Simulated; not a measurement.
One change: `CNC(=N)[SiH3]` becomes `N=C([SiH3])[TeH]`.

PBE0-D4/def2-TZVP geometries, multiplicity 1. Each molecule was computed in one conformer, which needn't be the lowest.

Elements past krypton have def2 core potentials.  Spin–orbit coupling is left out; it splits and shifts lone-pair levels of the heavy atoms by tenths of an eV.

| property | `CNC(=N)[SiH3]` |
| --- | --- |
| HOMO–LUMO gap (ωB97M-V/def2-TZVPP) / eV | 10.80 |
| HOMO energy (B3LYP/def2-TZVPP) / eV | -6.50 |
| HOMO energy (ωB97M-V/def2-TZVPP) / eV | -8.96 |
| LUMO energy (PBE0/def2-TZVPP) / eV | -0.02 |
| HOMO energy (PBE/def2-TZVPP) / eV | -5.51 |
| size of the dipole moment (PBE/def2-TZVPP) / D | 2.16 |

Task: Give the same properties after the change, and the shifts. (Estimate.)

Result: The calculation gave: 
```csv
property,`N=C([SiH3])[TeH]`,shift
HOMO–LUMO gap (ωB97M-V/def2-TZVPP) / eV,9.40,-1.40
HOMO energy (B3LYP/def2-TZVPP) / eV,-6.28,0.22
HOMO energy (ωB97M-V/def2-TZVPP) / eV,-8.54,0.42
LUMO energy (PBE0/def2-TZVPP) / eV,-1.13,-1.11
HOMO energy (PBE/def2-TZVPP) / eV,-5.51,0.00
size of the dipole moment (PBE/def2-TZVPP) / D,1.72,-0.44
```

With PBE0 the HOMO rises by 0.22 eV and the LUMO falls by 1.11 eV, so the gap narrows by about 1.33 eV. PBE moves the HOMO by 0.00 eV and ωB97M-V by 0.42 eV. Dipoles are sizes alone; their direction can turn.

Positive LUMOs are unbound, so they and the gaps depend on the basis.

B3LYP here is the variant with VWN-RPA as its local correlation; programs differ in this.

Wall-clock times of runs on species here (9 to 13 atoms): PBE0-D4/def2-TZVPP single point (2 runs), 2.8 to 3.1 s each; B97M-V/def2-TZVPP single point, 9.5 s; wB97M-V/def2-TZVPP single point (2 runs), 11 to 12 s each; PBE0-D4/def2-TZVP relaxation (2 runs), 38 to 40 s each; PBE0-D4/def2-TZVP vibrational analysis, 3 min. They ran on 4 threads of Arm Neoverse V1 or Arm Neoverse V2. The hosts were shared, and the program was a development build.
